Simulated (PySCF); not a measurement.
**Pu⁸⁸⁺: ionisation energy**

Pu⁸⁸⁺ [He] 2s2 2p2 (3P) → Pu⁸⁹⁺ [He] 2s2 2p1 (2P), as a difference of total energies. Computed with PySCF 2.14 in an uncontracted even-tempered set (18 s from 78 bohr⁻², ratio 2.2; 13 p from 100 bohr⁻², ratio 2.2; 5 d from 370 bohr⁻², ratio 2.4; 5 f from 560 bohr⁻², ratio 2.4; 4 g from 840 bohr⁻², ratio 2.4), with the spin-free X2C one-electron Hamiltonian (Gaussian nucleus). Correlated levels: nothing frozen; virtual orbitals above 40 to 60 times the deepest correlated orbital energy dropped. The calculations carry no spin-orbit coupling.

```json
{"method": "UHF", "ionisation energy (eV)": "29691.2"}
{"method": "LDA", "ionisation energy (eV)": "29679.1"}
{"method": "PBE", "ionisation energy (eV)": "29688.1"}
{"method": "PBE0", "ionisation energy (eV)": "29689.2"}
{"method": "r2SCAN", "ionisation energy (eV)": "29697.1"}
{"method": "TPSS", "ionisation energy (eV)": "29689.1"}
{"method": "PBEsol", "ionisation energy (eV)": "29682.9"}
{"method": "MP2 (all electrons)", "ionisation energy (eV)": "29691.7"}
{"method": "SCS-MP2 (all electrons)", "ionisation energy (eV)": "29691.4"}
```

Spin-orbit coupling is strong in these open shells (close to jj coupling). The scalar numbers leave it out and a first-order estimate fails, so it can dominate the gap to the real levels.

For this ion Breit and QED terms and the two-electron picture change, all absent here, outweigh the differences among the correlated methods.

For comparison: 32800 ± 300 eV (theoretical estimate listed by NIST; NIST Atomic Spectra Database, ionization energies).
